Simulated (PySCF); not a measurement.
C₄H₂Au₂S₃, SMILES [Au][S]c1ccc([S][Au])s1, multiplicity 1.

Geometry optimised at B3LYP-D3(BJ)/def2-SVP. The multiplicity is an assumed one; other spin states were not compared. The def2 effective core potentials stand for the cores of Au; spin–orbit coupling is left out. Other conformers were not sampled.

Two levels are set side by side: PBE/def2-SVP (PySCF) and HF/def2-SVP (PySCF). Same geometry, gas phase. Differences are taken from unrounded values.

```tsv
quantity	HF
orbital gap (eV)	6.83
highest occupied level (eV)	-7.22
lowest empty level (eV)	-0.39
dipole moment (D)	1.31
mean polarisability (bohr³)	176.4
```

Problem. What does PBE give, and how far is it from HF? (The exact figures need the calculation; the answer reports its results.)

Solution. 
```csv
quantity,PBE,PBE minus HF
orbital gap (eV),1.33,-5.50
highest occupied level (eV),-5.56,1.66
lowest empty level (eV),-4.23,-3.84
dipole moment (D),0.61,-0.70
mean polarisability (bohr³),237.5,61.2
```

Without exact exchange PBE keeps part of each electron's self-repulsion, which lifts occupied levels and narrows the gap. PBE's more diffuse valence density responds more strongly to a field. Differences between two approximate levels are no errors against the true value.

Rough cost on one machine, each run with all the roots and properties that it gave: HF against PBE about 1/3.
